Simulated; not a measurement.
Consider the ligand exchange at the Sn–C bond: `C[CH](F)[SnH2][F]` + CH₃OH → `C[O][SnH2][F]` + `CCF`.

Isolated molecules relaxed with PBE0-D4/def2-TZVP; ΔE leaves out vibrations. CCSD(T)/CBS adds triple-zeta CCSD(T) − MP2 to the extrapolated MP2 energy (def2 sets, frozen cores). This one scheme is used for every species. Functionals use def2-TZVPP. B3LYP here is the variant with VWN-RPA as its local correlation; programs differ in this. def2 core potentials past Kr. For Sn outer-core shells are correlated without core-valence functions, which leaves a few kJ/mol of doubt a bond. One conformer a species, not always the lowest.

```json
{"level": "PBE-D4", "ΔE (kcal/mol)": "-12.8", "difference from CCSD(T)/CBS": "2.1"}
{"level": "r2SCAN-D4", "ΔE (kcal/mol)": "-14.7", "difference from CCSD(T)/CBS": "0.2"}
{"level": "PBE0-D4", "ΔE (kcal/mol)": "-13.2", "difference from CCSD(T)/CBS": "1.7"}
{"level": "B3LYP-D4", "ΔE (kcal/mol)": "-14.7", "difference from CCSD(T)/CBS": "0.2"}
{"level": "ωB97X-V", "ΔE (kcal/mol)": "-15.1", "difference from CCSD(T)/CBS": "-0.2"}
{"level": "ωB97M-V", "ΔE (kcal/mol)": "-14.2", "difference from CCSD(T)/CBS": "0.7"}
{"level": "B2PLYP", "ΔE (kcal/mol)": "-15.9", "difference from CCSD(T)/CBS": "-1.0"}
{"level": "PBE", "ΔE (kcal/mol)": "-13.3", "difference from CCSD(T)/CBS": "1.6"}
{"level": "r2SCAN", "ΔE (kcal/mol)": "-14.8", "difference from CCSD(T)/CBS": "0.1"}
{"level": "PBE0", "ΔE (kcal/mol)": "-13.6", "difference from CCSD(T)/CBS": "1.3"}
{"level": "B3LYP", "ΔE (kcal/mol)": "-15.4", "difference from CCSD(T)/CBS": "-0.5"}
{"level": "HF/def2-TZVPP", "ΔE (kcal/mol)": "-18.8", "difference from CCSD(T)/CBS": "-3.9"}
{"level": "MP2/def2-TZVPP", "ΔE (kcal/mol)": "-15.0", "difference from CCSD(T)/CBS": "-0.1"}
{"level": "SCS-MP2/def2-TZVPP", "ΔE (kcal/mol)": "-16.0", "difference from CCSD(T)/CBS": "-1.1"}
{"level": "CCSD/def2-TZVPP", "ΔE (kcal/mol)": "-14.9", "difference from CCSD(T)/CBS": "0.0"}
{"level": "CCSD(T)/def2-TZVPP", "ΔE (kcal/mol)": "-14.7", "difference from CCSD(T)/CBS": "0.2"}
{"level": "HF/def2-QZVPP", "ΔE (kcal/mol)": "-19.2", "difference from CCSD(T)/CBS": "-4.3"}
{"level": "MP2/def2-QZVPP", "ΔE (kcal/mol)": "-15.3", "difference from CCSD(T)/CBS": "-0.4"}
{"level": "SCS-MP2/def2-QZVPP", "ΔE (kcal/mol)": "-16.3", "difference from CCSD(T)/CBS": "-1.4"}
{"level": "HF/CBS(def2)", "ΔE (kcal/mol)": "-19.3", "difference from CCSD(T)/CBS": "-4.4"}
{"level": "MP2/CBS(def2)", "ΔE (kcal/mol)": "-15.3", "difference from CCSD(T)/CBS": "-0.4"}
{"level": "CCSD/CBS(def2)", "ΔE (kcal/mol)": "-15.2", "difference from CCSD(T)/CBS": "-0.3"}
{"level": "CCSD(T)/CBS", "ΔE (kcal/mol)": "-14.9", "difference from CCSD(T)/CBS": "0"}
```

Largest T1 diagnostic among the species: 0.014.

In def2-TZVPP, CCSD(T) changes the Hartree–Fock value by +4.1 kcal/mol (the triples alone add +0.3 kcal/mol) and MP2 changes it by +3.7 kcal/mol. The D4 term adds +0.7 kcal/mol with B3LYP and +0.4 kcal/mol with PBE0; it sums over pairs of atoms, weighted by their polarisabilities, and B3LYP, whose exchange is more repulsive, gets the larger term.

CCSD(T)/CBS has its own doubt, a few kJ/mol and more with outer-core shells, so smaller differences from it don't rank the levels.

Wall times of runs on species here (6 to 11 atoms): PBE-D4/def2-TZVPP single point (4 runs), 1.4 to 3 s each on 2 to 4 threads; B3LYP-D4/def2-TZVPP single point (4 runs), 1.6 to 6 s each on 2 to 4 threads; B97M-V/def2-TZVPP single point (3 runs), 3.5 to 5.5 s each on 2 to 4 threads; MP2/def2-QZVPP single point (3 runs), 10 to 26 s each on 2 to 4 threads; PBE0-D4/def2-TZVP vibrational analysis (3 runs), 29 to 75 s each on 2 to 4 threads; CCSD(T)/def2-QZVPP single point, 87 s on 2 threads. The processor was Arm Neoverse V1 (where recorded). Some hosts were shared, and the program was a development build.
